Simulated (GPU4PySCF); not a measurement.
Ga2(mu-OMe)2(Me)4 (C6H18Ga2O2), SMILES C[O][Ga]([CH3])[CH3].[CH3][Ga]([O]C)[CH3] (of the two monomers; the molecule is their bridged dimer), neutral, multiplicity 1.

The structure is a stationary point at ωB97X-D3(BJ)/def2-TZVP. The isomer is the one that the SMILES or the coordinates give; other isomers of the formula were not compared. The values are those of a single conformer.

Vertical ionisation energy (IE) and electron affinity (EA) in eV. Rows of orbital energies are one-electron estimates. Where ΔSCF, EOM or ADC give a negative EA the extra electron is unbound and the value depends on the basis.

```tsv
level	IE	EA
−ε(HOMO), −ε(LUMO), B3LYP/def2-TZVPD (GPU4PySCF)	6.84	0.39
−ε(HOMO), −ε(LUMO), PBE/def2-TZVPD (GPU4PySCF)	5.76	0.76
```
